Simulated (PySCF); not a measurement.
**How methods differ on the ionisation energy of Bh⁹⁷⁺**

Bh⁹⁷⁺ [Ne] (1S) → Bh⁹⁸⁺ [He] 2s2 2p5 (2P), as a difference of total energies. All numbers are calculated (PySCF 2.14, the spin-free X2C one-electron Hamiltonian (Gaussian nucleus), in an even-tempered Gaussian basis (17 s from 97 bohr⁻², ratio 2.2; 14 p from 130 bohr⁻², ratio 2.2; 5 d from 480 bohr⁻², ratio 2.4; 5 f from 710 bohr⁻², ratio 2.4; 4 g from 1100 bohr⁻², ratio 2.4)). Correlated levels: nothing frozen; virtual orbitals above 40 to 60 times the deepest correlated orbital energy dropped. The calculations carry no spin-orbit coupling.

```
                 method  ionisation energy (eV)
                    UHF                 37495.1
                    LDA                 37483.1
                    PBE                 37487.6
                   PBE0                 37489.9
                 r2SCAN                 37497.7
                  M06-L                 37496.7
                 B2PLYP                 37493.7
    MP2 (all electrons)                 37497.4
SCS-MP2 (all electrons)                 37497.2
```

Task: How much does correlation contribute at MP2 (all electrons)?

Result: 37497.4 − (37495.1) = 2.3 eV, measured against UHF.

A first-order spin-orbit estimate (lowest level to lowest level, LS coupling) adds -2340.0 eV.

For this ion Breit and QED terms and the two-electron picture change, all absent here, outweigh the differences among the correlated methods.

For comparison: 35200 ± 400 eV (theoretical estimate listed by NIST; NIST Atomic Spectra Database, ionization energies).
